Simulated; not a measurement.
Reactions of `C=C[SiH](F)[SiH2]F`.

Isolated molecules relaxed with PBE0-D4/def2-TZVP; ΔE leaves out vibrations. CCSD(T)/CBS is the MP2 limit (def2-TZVPP, def2-QZVPP) plus CCSD(T) − MP2 in def2-TZVPP, frozen cores. This one scheme is used for every species, atoms too. DFT in def2-TZVPP. Open shells (•) are unrestricted, without spin–orbit coupling. Spin–orbit coupling would lower the free atoms: a little for C, F, Si. For Br outer-core shells are correlated without core-valence functions, so the limit isn't a true one: a few kJ/mol of doubt a bond, and 10 to 20 or more in all where bonds break to atoms. Scalar relativity is left out up to krypton. One conformer a species, not always the lowest.

| reaction | HF/CBS(def2) (kJ/mol) | PBE0-D4 (kJ/mol) | PBE-D4 (kJ/mol) |
| --- | --- | --- | --- |
| `C=C[SiH](F)[SiH2]F` + H₂S → `F[SiH2][SiH](F)S` + `C=C` | -59 | -65 | -66 |
| `C=C[SiH](F)[SiH2]F` + HBr → `C=C[SiH](F)Br` + `F[SiH3]` | -137 | -112 | -105 |
| `C=C[SiH](F)[SiH2]F` + H–F → `C=C[SiH](F)F` + `F[SiH3]` | -207 | -155 | -148 |
| `C=C[SiH](F)[SiH2]F` + CH₃OH → `C=COC` + `F[SiH2][SiH2]F` | 42 | 43 | 39 |
| `C=C[SiH](F)[SiH2]F` + CH₃OH → `C=C[SiH](F)OC` + `F[SiH3]` | -154 | -116 | -108 |
| `C=C[SiH](F)[SiH2]F` + H–F → `F[SiH2][SiH](F)F` + `C=C` | -165 | -128 | -126 |
| `C=C[SiH](F)[SiH2]F` + CH₄ → `C[SiH](F)[SiH2]F` + `C=C` | 3 | 7 | 8 |
| `C=C[SiH](F)[SiH2]F` → 2 C• + 2 F• + 6 H• + 2 Si• | 3469 | 4558 | 4629 |
| `C=C[SiH](F)[SiH2]F` + H₂ → `F[SiH2][SiH2]F` + `C=C` | -37 | -9 | -5 |
| `C=C[SiH](F)[SiH2]F` → `F[SiH](F)/C=C\[SiH3]` | -35 | -29 | -25 |

(1) Give the CCSD(T)/CBS values in the same order. (Estimate.)

Largest T1 diagnostic: 0.012, for `F[SiH2][SiH](F)S`.

Answers

(1) Computed: -63, -125, -173, 50, -135, -136, 6, 4592, -10, -36 kJ/mol.

Wall-clock times of runs on species here (2 to 13 atoms): PBE-D4/def2-TZVPP single point (18 runs), 0.1 to 7 s each on 2 to 4 threads, plus one NVIDIA H100 GPU for 3 of the runs; PBE0-D4/def2-TZVP vibrational analysis (14 runs), 0.15 s to 3.5 min each on 2 to 4 threads, plus one NVIDIA H100 GPU for one of the runs. They ran on various AMD EPYC and Arm Neoverse processors (where recorded). Some hosts and some GPUs were shared with other jobs. The program was a development build.
